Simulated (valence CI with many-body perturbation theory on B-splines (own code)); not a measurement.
## Which ion has this spectrum?

A relativistic CI+MBPT calculation for an atom or ion with 32 electrons gives these levels (eV):

```csv
J,Parity,E,g
0,even,0.0,
1,even,762.1,1.49
2,even,768.8,1.15
2,odd,960.8,1.50
1,odd,984.3,1.12
2,odd,1041.0,0.75
1,odd,1074.8,0.84
2,odd,1200.8,1.28
3,odd,1203.1,1.10
1,even,1241.9,0.47
2,even,1249.2,1.10
3,even,1397.2,1.33
2,even,1411.1,1.04
3,even,1494.6,0.81
```

The energies are calculated, and their last digits are not significant.

Question: Which is it?
A. Ds78+
B. Mt77+
C. Bh75+
D. Hs76+

Answer: D. Hs76+, ground level (4s^2 4p1/2^2) J=0.

The run behind this took 2.1 min on one thread of Intel Xeon Platinum 8488C (Sapphire Rapids). The host was shared with other jobs.
